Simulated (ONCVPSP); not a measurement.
# Building the ONCV potential for Eu (PBE, fully relativistic).

```
Element                 : europium (Eu)
Generator               : ONCVPSP 4.0.1
Type                    : optimised norm-conserving Vanderbilt (ONCV)
Functional              : PBE
Relativity              : fully relativistic
Frozen core             : [Xe] 4f6
Valence charge          : 3
Reference configuration : 5d1 6s2
Partial waves           : 6s: rc 3.35 bohr, ncon 3, nbas 7, qcut 2.1 1/bohr, 1 projector; p scattering state at 0.04 Ha: rc 3.30 bohr, ncon 4, nbas 8, qcut 2.9 1/bohr, 3 projectors, debl 0.8 Ha; 5d: rc 3.10 bohr, ncon 4, nbas 8, qcut 4.8 1/bohr, local
Local potential         : the d channel
Core correction         : Teter function, fcfact 4.75, rcfact 1.65
```

Open shells are filled in proportion to 2j + 1.

In the p channel the program set the typed energies aside and used 0.050, 0.850, 1.650 Ha (j = l + 1/2; the other j can differ).

All-electron outer shells of the reference configuration (PBE, scalar-relativistic, ld1.x):

| shell | level (eV) | outermost node (bohr) | outermost maximum (bohr) |
| --- | --- | --- | --- |
| 4f | -8.36 | – | 0.59 |
| 6s | -4.06 | 1.63 | 3.43 |
| 5d | -2.64 | 0.81 | 1.98 |

**Question.** Estimate the cutoffs (Ha) at which the residual kinetic energy of the hardest occupied pseudo-wave falls to 1 and 0.1 mHa per electron.

**Answer.** 7.3 Ha and 8.8 Ha.

**Question.** What does a ghost test show?

**Answer.** Ghosts flagged at negative energy: s at -27.0 eV, p3/2 at -24.3 eV, p1/2 at -19.4 eV; GHOST(+) flagged for p1/2 at 300.7 eV. A true bound ghost makes a file unfit for plane-wave use.

**Question.** Which valence shell sets the plane-wave cutoff?

**Answer.** 5d: 7 Ha for 1 mHa per electron, against 2 Ha for 6s.

Its largest configuration-test error is -97 meV (5d1 6s1). 2 of 4 tests not solved or not reliable.

Timing: the ONCVPSP run behind this needed 8.5 s (wall time) on one thread (processor not recorded).
